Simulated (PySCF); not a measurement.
Al2H8N2, neutral, multiplicity 1. Atoms are numbered in the order given.

```xyz
12

Al     0.0000     0.0000    -1.4302
Al     0.0000     0.0000     1.4302
N      0.0000    -1.3637     0.0000
H      0.8173    -1.9781     0.0000
H     -0.8173    -1.9781     0.0000
H     -1.4001     0.0000    -2.1828
H      1.4001     0.0000    -2.1828
N      0.0000     1.3637     0.0000
H      0.8173     1.9781     0.0000
H     -0.8173     1.9781     0.0000
H     -1.4001     0.0000     2.1828
H      1.4001     0.0000     2.1828
```
Charge 0, spin multiplicity 1.

Coordinates come from a B3LYP-D3(BJ)/def2-SVP optimisation. The isomer is the one that the SMILES or the coordinates give; other isomers of the formula were not compared.

Level of theory: PySCF with PBE/def2-TZVP.

Isolated molecule, no solvent.

**Question.** Estimate the frontier levels, gap, dipole moment and polarisability. (An estimate is asked for; the answer gives what the named calculation found.)

**Answer.** 
highest occupied level: -6.70 eV
lowest empty level: -1.02 eV
orbital gap: 5.68 eV
dipole moment: 0.00 D
quadrupole, principal values (traceless, Buckingham form, about the centre of nuclear charge): -15.17, -4.28, 19.45 D·Å
mean static polarisability: 71.7 bohr³ (10.63 Å³)
polarisability, principal values: 66.3, 68.1, 80.8 bohr³
